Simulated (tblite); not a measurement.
C3H9ClSi2.
Atom-mapped SMILES: `[CH3:1]/[CH:2]=[C:3](/[Cl:4])[SiH2:5][SiH3:6]` (hydrogens: H7, H8, H9 on C1; H10 on C2; H11, H12 on Si5; H13, H14, H15 on Si6)

Computed with GFN2-xTB (tblite), gas phase: L-BFGS steps from a force-field or distance-geometry start until the largest atomic force falls under 0.01 eV/Å.

Step 4: E = -516.5130 eV
```
atom  x, y, z in Å  |  force x, y, z in eV/Å
C1      1.8224   -1.2694   -0.2810    0.053  -0.056   0.005
C2      1.7276    0.0224    0.4541   -0.062   0.105  -0.063
C3      0.7889    0.9527    0.3178    0.042  -0.104  -0.068
Cl4     0.9423    2.3643    1.3452   -0.144  -0.007  -0.115
Si5    -0.7699    0.9353   -0.7739    0.126  -0.049   0.141
Si6    -2.4974   -0.0438    0.3921    0.105   0.044  -0.129
H7      2.7416   -1.2841   -0.8649    0.040   0.020  -0.057
H8      0.9861   -1.4648   -0.9435   -0.070   0.139   0.034
H9      1.8951   -2.0834    0.4373   -0.035  -0.066   0.056
H10     2.5399    0.1914    1.1515    0.026  -0.015   0.033
H11    -1.0743    2.3037   -1.1854    0.115   0.101  -0.008
H12    -0.4322    0.1905   -1.9908    0.060   0.026  -0.097
H13    -2.8298    0.7004    1.5939   -0.098   0.051   0.198
H14    -2.1549   -1.4084    0.7728   -0.036  -0.151   0.083
H15    -3.6897   -0.0988   -0.4472   -0.122  -0.037  -0.013
```

Step 5: E = -516.5184 eV
```
atom  x, y, z in Å  |  force x, y, z in eV/Å
C1      1.8224   -1.2693   -0.2811    0.018  -0.018   0.025
C2      1.7278    0.0235    0.4542    0.184  -0.079  -0.005
C3      0.7907    0.9484    0.3095   -0.028   0.054   0.030
Cl4     0.9355    2.3595    1.3379   -0.138   0.038  -0.093
Si5    -0.7699    0.9329   -0.7696    0.120   0.035  -0.019
Si6    -2.4950   -0.0429    0.3897    0.030   0.021  -0.012
H7      2.7412   -1.2832   -0.8636    0.056   0.011  -0.086
H8      0.9825   -1.4583   -0.9421   -0.031   0.114   0.043
H9      1.8950   -2.0823    0.4378   -0.046  -0.080   0.053
H10     2.5440    0.1907    1.1545   -0.092  -0.014  -0.055
H11    -1.0673    2.3053   -1.1854    0.116   0.044   0.019
H12    -0.4292    0.1949   -1.9908    0.044   0.017  -0.091
H13    -2.8328    0.6978    1.5958   -0.077   0.033   0.151
H14    -2.1591   -1.4084    0.7748   -0.026  -0.146   0.075
H15    -3.6901   -0.1005   -0.4435   -0.130  -0.031  -0.037
```

Step 6: E = -516.5233 eV
```
atom  x, y, z in Å  |  force x, y, z in eV/Å
C1      1.8228   -1.2694   -0.2808    0.021  -0.033   0.016
C2      1.7316    0.0224    0.4540    0.088   0.011  -0.009
C3      0.7914    0.9459    0.3025    0.139  -0.027   0.139
Cl4     0.9268    2.3559    1.3297   -0.121   0.084  -0.059
Si5    -0.7677    0.9314   -0.7663    0.070   0.085  -0.170
Si6    -2.4925   -0.0419    0.3878   -0.061  -0.019   0.102
H7      2.7416   -1.2823   -0.8640    0.036  -0.012  -0.087
H8      0.9787   -1.4503   -0.9400    0.009   0.088   0.054
H9      1.8941   -2.0827    0.4390   -0.049  -0.070   0.021
H10     2.5461    0.1898    1.1564   -0.105  -0.003  -0.066
H11    -1.0589    2.3075   -1.1850    0.113   0.000   0.040
H12    -0.4256    0.1993   -1.9924    0.029   0.016  -0.076
H13    -2.8369    0.6959    1.5999   -0.046  -0.003   0.073
H14    -2.1633   -1.4109    0.7780   -0.025  -0.093   0.054
H15    -3.6927   -0.1026   -0.4408   -0.096  -0.022  -0.031
```

Step 7: E = -516.5288 eV
```
atom  x, y, z in Å  |  force x, y, z in eV/Å
C1      1.8243   -1.2705   -0.2802    0.018  -0.019   0.002
C2      1.7359    0.0221    0.4528    0.113  -0.043   0.015
C3      0.7952    0.9421    0.2980    0.091   0.015   0.144
Cl4     0.9152    2.3541    1.3200   -0.088   0.123  -0.013
Si5    -0.7635    0.9313   -0.7659    0.013   0.073  -0.229
Si6    -2.4911   -0.0411    0.3876   -0.130  -0.059   0.168
H7      2.7427   -1.2817   -0.8662   -0.002  -0.043  -0.065
H8      0.9748   -1.4401   -0.9367    0.048   0.047   0.056
H9      1.8921   -2.0847    0.4408   -0.044  -0.040  -0.026
H10     2.5469    0.1890    1.1575   -0.069   0.011  -0.044
H11    -1.0477    2.3102   -1.1838    0.106  -0.016   0.049
H12    -0.4213    0.2041   -1.9960    0.016   0.012  -0.068
H13    -2.8422    0.6940    1.6061   -0.012  -0.043  -0.013
H14    -2.1682   -1.4156    0.7825   -0.031  -0.009   0.025
H15    -3.6975   -0.1053   -0.4387   -0.028  -0.010  -0.001
```

Question: Estimate the geometry and energy of step 8. (The exact step hangs on the optimiser's Hessian estimate; all steps are aligned on step 7, rigid shifts and turns removed.)

Answer: E = -516.5339 eV, largest force 0.204 eV/Å
```
atom  x, y, z in Å  |  force x, y, z in eV/Å
C1      1.8264   -1.2719   -0.2796    0.023  -0.006  -0.011
C2      1.7425    0.0207    0.4518    0.020   0.003   0.021
C3      0.8000    0.9387    0.2955    0.040  -0.005   0.097
Cl4     0.9015    2.3547    1.3097   -0.043   0.139   0.030
Si5    -0.7589    0.9322   -0.7691   -0.043   0.004  -0.169
Si6    -2.4919   -0.0415    0.3903   -0.129  -0.068   0.143
H7      2.7435   -1.2819   -0.8695   -0.034  -0.076  -0.040
H8      0.9716   -1.4287   -0.9322    0.064   0.001   0.040
H9      1.8891   -2.0874    0.4420   -0.031  -0.013  -0.068
H10     2.5470    0.1883    1.1583    0.024   0.023   0.019
H11    -1.0341    2.3130   -1.1817    0.089   0.003   0.042
H12    -0.4164    0.2093   -2.0011    0.008   0.000  -0.077
H13    -2.8479    0.6913    1.6123    0.011  -0.060  -0.061
H14    -2.1739   -1.4205    0.7877   -0.032   0.056   0.002
H15    -3.7029   -0.1082   -0.4363    0.033   0.000   0.032
```

The energy changes by -0.0051 eV. The first-order estimate −F·Δx gives -0.0074 eV and the mean of the old and new forces, exact on a quadratic surface, -0.0051 eV. The step makes an angle of 62° with the force vector and moves no atom by more than 0.017 Å.

What follows is the cost of the whole relaxation. Time: 0.19 s of wall time. Hardware: one thread, Arm Neoverse V2 (aarch64), shared host with 32 logical CPUs at a one-minute load of 24.
